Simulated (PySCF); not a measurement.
**Atomic charges against the basis set**

Compound: C3H9AlS.
Geometry (PBE0-D3(BJ)/def2-SVP, Å), atoms numbered from 1 in this order:
```
atom  x, y, z in Å
C1    -0.993   -1.514    0.297
C2    -0.296   -0.186    0.054
C3    -1.251    0.994    0.095
S4     1.024    0.026    1.341
Al5    2.726    0.702    0.170
H6    -1.464   -1.533    1.292
H7    -0.286   -2.354    0.240
H8    -1.782   -1.673   -0.457
H9     0.204   -0.214   -0.928
H10   -0.733    1.938   -0.128
H11   -1.712    1.090    1.090
H12   -2.056    0.859   -0.646
H13    2.546    0.826   -1.405
H14    4.063    1.023    0.956
```

PBE0 throughout (PySCF), one geometry, spherical d and f functions. Isolated species at its PBE0-D3(BJ)/def2-SVP geometry (one conformer only). Atoms taken as equivalent share a column and are averaged.

Mulliken charges (e):

| basis | functions | C1/C3 | C2 | S4 | Al5 | H6 (×6) | H9 | H13/H14 |
| --- | --- | --- | --- | --- | --- | --- | --- | --- |
| STO-3G | 42 | -0.232 | -0.126 | -0.134 | +0.645 | +0.077 | +0.070 | -0.226 |
| 6-31G | 71 | -0.454 | -0.453 | -0.156 | +0.541 | +0.178 | +0.220 | -0.157 |
| pcSseg-0 | 71 | -0.531 | -0.764 | -0.267 | +0.796 | +0.238 | +0.307 | -0.218 |
| 6-31G* | 96 | -0.509 | -0.322 | -0.132 | +0.317 | +0.186 | +0.215 | -0.089 |
| cc-pVDZ | 123 | -0.020 | -0.290 | -0.160 | +0.307 | +0.051 | +0.077 | -0.100 |
| def2-SVP | 123 | -0.008 | -0.302 | -0.266 | +0.516 | +0.050 | +0.088 | -0.159 |
| aug-cc-pVDZ | 204 | +0.605 | -0.134 | -0.175 | -0.045 | -0.122 | -0.334 | +0.104 |
| 6-311+G(2d,p) | 205 | -0.674 | +0.462 | -0.359 | +0.440 | +0.155 | +0.122 | -0.125 |
| def2-TZVP | 221 | -0.352 | -0.016 | -0.252 | +0.286 | +0.125 | +0.118 | -0.092 |
| IGLO-III | 283 | -0.376 | -0.055 | -0.322 | +0.776 | +0.124 | +0.104 | -0.247 |
| cc-pVTZ | 284 | -0.272 | -0.091 | -0.172 | +0.286 | +0.103 | +0.113 | -0.105 |
| pcSseg-2 | 320 | -0.029 | -0.124 | -0.339 | +0.668 | +0.041 | +0.059 | -0.225 |

IAO charges (e):

```json
{"basis": "STO-3G", "functions": "42", "C1/C3": "-0.394", "C2": "-0.197", "S4": "-0.210", "Al5": "+0.854", "H6 (×6)": "+0.131", "H9": "+0.116", "H13/H14": "-0.282"}
{"basis": "6-31G", "functions": "71", "C1/C3": "-0.426", "C2": "-0.141", "S4": "-0.216", "Al5": "+0.482", "H6 (×6)": "+0.150", "H9": "+0.144", "H13/H14": "-0.157"}
{"basis": "pcSseg-0", "functions": "71", "C1/C3": "-0.414", "C2": "-0.165", "S4": "-0.214", "Al5": "+0.503", "H6 (×6)": "+0.148", "H9": "+0.146", "H13/H14": "-0.164"}
{"basis": "6-31G*", "functions": "96", "C1/C3": "-0.409", "C2": "-0.136", "S4": "-0.234", "Al5": "+0.568", "H6 (×6)": "+0.142", "H9": "+0.138", "H13/H14": "-0.185"}
{"basis": "cc-pVDZ", "functions": "123", "C1/C3": "-0.409", "C2": "-0.131", "S4": "-0.230", "Al5": "+0.566", "H6 (×6)": "+0.141", "H9": "+0.138", "H13/H14": "-0.186"}
{"basis": "def2-SVP", "functions": "123", "C1/C3": "-0.398", "C2": "-0.133", "S4": "-0.229", "Al5": "+0.583", "H6 (×6)": "+0.138", "H9": "+0.135", "H13/H14": "-0.194"}
{"basis": "aug-cc-pVDZ", "functions": "204", "C1/C3": "-0.420", "C2": "-0.133", "S4": "-0.238", "Al5": "+0.576", "H6 (×6)": "+0.145", "H9": "+0.141", "H13/H14": "-0.188"}
{"basis": "6-311+G(2d,p)", "functions": "205", "C1/C3": "-0.422", "C2": "-0.139", "S4": "-0.239", "Al5": "+0.595", "H6 (×6)": "+0.146", "H9": "+0.142", "H13/H14": "-0.194"}
{"basis": "def2-TZVP", "functions": "221", "C1/C3": "-0.422", "C2": "-0.141", "S4": "-0.239", "Al5": "+0.600", "H6 (×6)": "+0.145", "H9": "+0.141", "H13/H14": "-0.196"}
{"basis": "IGLO-III", "functions": "283", "C1/C3": "-0.423", "C2": "-0.141", "S4": "-0.234", "Al5": "+0.595", "H6 (×6)": "+0.146", "H9": "+0.142", "H13/H14": "-0.195"}
{"basis": "cc-pVTZ", "functions": "284", "C1/C3": "-0.423", "C2": "-0.138", "S4": "-0.240", "Al5": "+0.593", "H6 (×6)": "+0.146", "H9": "+0.142", "H13/H14": "-0.193"}
{"basis": "pcSseg-2", "functions": "320", "C1/C3": "-0.421", "C2": "-0.141", "S4": "-0.238", "Al5": "+0.596", "H6 (×6)": "+0.146", "H9": "+0.141", "H13/H14": "-0.195"}
```

Hirshfeld charges (e):

```tsv
basis	functions	C1/C3	C2	S4	Al5	H6 (×6)	H9	H13/H14
STO-3G	42	-0.046	+0.011	-0.173	+0.527	+0.013	+0.003	-0.177
6-31G	71	-0.102	+0.007	-0.173	+0.399	+0.038	+0.033	-0.146
pcSseg-0	71	-0.108	+0.010	-0.150	+0.430	+0.036	+0.022	-0.156
6-31G*	96	-0.101	+0.005	-0.176	+0.406	+0.038	+0.038	-0.150
cc-pVDZ	123	-0.114	-0.004	-0.140	+0.418	+0.039	+0.035	-0.158
def2-SVP	123	-0.119	-0.004	-0.129	+0.425	+0.039	+0.034	-0.161
aug-cc-pVDZ	204	-0.129	-0.028	-0.132	+0.438	+0.043	+0.038	-0.159
6-311+G(2d,p)	205	-0.122	-0.028	-0.137	+0.438	+0.042	+0.037	-0.159
def2-TZVP	221	-0.124	-0.022	-0.137	+0.432	+0.042	+0.038	-0.158
IGLO-III	283	-0.132	-0.025	-0.114	+0.429	+0.042	+0.037	-0.158
cc-pVTZ	284	-0.124	-0.019	-0.140	+0.430	+0.042	+0.038	-0.158
pcSseg-2	320	-0.130	-0.025	-0.137	+0.445	+0.043	+0.038	-0.160
```

ESP-fitted charges (e):

```csv
basis,functions,C1/C3,C2,S4,Al5,H6 (×6),H9,H13/H14
STO-3G,42,-0.651,+0.449,-0.374,+0.782,+0.162,-0.002,-0.263
6-31G,71,-0.647,+0.483,-0.532,+0.775,+0.174,+0.027,-0.251
pcSseg-0,71,-0.746,+0.571,-0.574,+0.925,+0.196,+0.008,-0.306
6-31G*,96,-0.648,+0.490,-0.459,+0.682,+0.171,+0.014,-0.227
cc-pVDZ,123,-0.559,+0.443,-0.421,+0.647,+0.147,+0.007,-0.219
def2-SVP,123,-0.563,+0.461,-0.442,+0.720,+0.147,+0.002,-0.247
aug-cc-pVDZ,204,-0.644,+0.495,-0.441,+0.680,+0.167,+0.012,-0.232
"6-311+G(2d,p)",205,-0.671,+0.518,-0.441,+0.682,+0.173,+0.007,-0.233
def2-TZVP,221,-0.660,+0.530,-0.441,+0.691,+0.169,+0.001,-0.238
IGLO-III,283,-0.630,+0.470,-0.419,+0.678,+0.164,+0.013,-0.234
cc-pVTZ,284,-0.642,+0.504,-0.438,+0.686,+0.166,+0.006,-0.235
pcSseg-2,320,-0.676,+0.542,-0.467,+0.729,+0.173,+0.003,-0.247
```

Some averages cover members that differ in this geometry, most widely: C1/C3, Mulliken in aug-cc-pVDZ +0.554 to +0.655; H6 (×6), Mulliken in aug-cc-pVDZ -0.175 to -0.080; C1/C3, ESP-fitted in IGLO-III -0.676 to -0.584; C1/C3, ESP-fitted in 6-311+G(2d,p) -0.713 to -0.628 e.

Q: Which scheme is steadiest as the basis changes?

A: Largest range over the bases for any column: Hirshfeld 0.13 e, ESP-fitted 0.28 e, IAO 0.37 e, Mulliken 1.28 e. Hirshfeld charges move least and Mulliken charges most, counted in e. Without the minimal STO-3G basis the ranges are Hirshfeld 0.06, ESP-fitted 0.28, IAO 0.12, Mulliken 1.28 e.

Q: How much do the charges still move between the two largest bases, cc-pVTZ and pcSseg-2?

A: At most, over all atoms: Mulliken 0.382 e, IAO 0.003 e, Hirshfeld 0.014 e, ESP-fitted 0.043 e.

Q: What do the same runs give for the total energy, the frontier levels and the dipole moment?

A: 
```
        basis  energy (Eh)  HOMO (eV)  LUMO (eV)  μ (D)
       STO-3G    -751.2653      -3.14       4.38   0.96
        6-31G    -759.8734      -7.16      -1.44   2.02
     pcSseg-0    -758.9721      -7.37      -1.54   1.95
       6-31G*    -759.9423      -7.08      -1.24   1.77
      cc-pVDZ    -759.9845      -7.10      -1.22   1.64
     def2-SVP    -759.6944      -7.13      -1.20   1.61
  aug-cc-pVDZ    -759.9952      -7.17      -1.34   1.68
6-311+G(2d,p)    -760.0313      -7.16      -1.32   1.67
    def2-TZVP    -760.0425      -7.16      -1.26   1.64
     IGLO-III    -760.0439      -7.13      -1.20   1.56
      cc-pVTZ    -760.0480      -7.16      -1.27   1.64
     pcSseg-2    -760.0560      -7.18      -1.33   1.68
```

The dipole is fixed by the density alone, so its range of 1.06 D shows that the density itself changes with the basis, not only its division among atoms.

Run times: 12 timed runs behind this (inputs of 14 atoms) took 3.6 to 57 s of wall time each (median 18 s), on one thread of Arm Neoverse V1. Of these: PBE0/STO-3G NMR shielding, 3.6 s; PBE0/6-31G NMR shielding, 6.8 s; PBE0/def2-SVP NMR shielding, 11 s; PBE0/aug-cc-pVDZ NMR shielding, 26 s; PBE0/IGLO-III NMR shielding, 41 s; PBE0/pcSseg-2 NMR shielding, 57 s. The times give a sense of scale, and aren't a controlled comparison. The hosts were shared with other jobs, which can slow a run.
